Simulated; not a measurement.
Polarisabilities and homonuclear dispersion coefficients (atomic units). Level of theory: scalar-relativistic Kohn-Sham, LDA (Slater exchange, Perdew-Wang correlation), spin-polarised, spherical densities, finite nucleus; open shells are filled with parallel spins first (spin-orbit coupling, left out, can overturn this in heavy ions); Fermi nuclear charge, rms radius of each element as measured or else 0.836 A^(1/3) + 0.57 fm (a radial shooting solver on a logarithmic mesh with Libxc functionals). Response by self-consistent Sternheimer equations with the Hartree and adiabatic LDA kernel, the relativistic mass of each level held fixed and spin-orbit coupling left out. For heavy and open-shell atoms this level of theory can miss by tens of per cent. "Uncoupled" leaves out the induced potential. Quadrupole and octupole values are given only where no p, d or f shell is open.

species      configuration  alpha1 (bohr^3)  alpha1, uncoupled  alpha2 (bohr^5)  alpha3 (bohr^7)     C6    C8  recommended alpha1
Zr3+              [Kr] 4d1            5.661              8.133                -                -  23.49     -                   -
Th+           [Rn] 6d1 7s2            81.91              136.7                -                -   1158     -                   -
Rf3+         [Rn] 5f14 7s1            14.99              24.04            347.6            628.0  96.13  3013                   -
Sb       [Kr] 4d10 5s2 5p3            47.31              72.06                -                -  519.0     -            43 +/- 2
Se3+     [Ar] 3d10 4s2 4p1            6.304              10.35                -                -  22.14     -                   -

Recommended values: Schwerdtfeger and Nagle, table of static dipole polarisabilities (2023 update), measured or computed.

Time and hardware: 5 timed runs behind this needed 0.9 to 4.6 s of wall time each (median 2.5 s), on one thread (processor not recorded).
